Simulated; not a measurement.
The fluorine ion F8+, configuration 1s0.5 2s0.5 (fractional occupations, a model configuration). Calculated with a radial shooting solver on a logarithmic mesh with Libxc functionals: Dirac Kohn-Sham, PBE, spin-unpolarised, spherical densities, finite nucleus; Fermi nuclear charge, rms radius 2.8976 fm.

Normalised radial functions P(r) = r R(r) (large component), r in bohr:

```
   r/bohr * 1s1/2, o 2p1/2 (the largest magnitude, 2.21, reaches the edge; | marks zero, & curves that meet)
 0.006127 o       *
 0.008171 o         *
   0.0109 o            *
  0.01442 o                *
  0.01923 o                     *
  0.02565 |o                          *
  0.03421 |o                                *
  0.04563 | o                                      *
  0.06038 |  o                                           *
  0.08053 |    o                                               *
   0.1074 |       o                                              *
   0.1433 |            o                                       *
   0.1911 |                 o                           *
   0.2528 |                       o          *
   0.3372 |                     *       o
   0.4497 |         *                     o
   0.5998 |   *                         o
      0.8 |*                    o
    1.067 *           o
    1.412 *    o
    1.883 *o
```

1s1/2: eigenvalue -1069.0 eV, 0 radial nodes, <r> = 0.166 bohr, 90 % of the charge inside 0.295 bohr. 2p1/2 (empty): eigenvalue -247.75 eV, 0 radial nodes, <r> = 0.573 bohr, 90 % of the charge inside 0.919 bohr.

Cost: the run behind this took 0.03 s on one thread (processor not recorded).
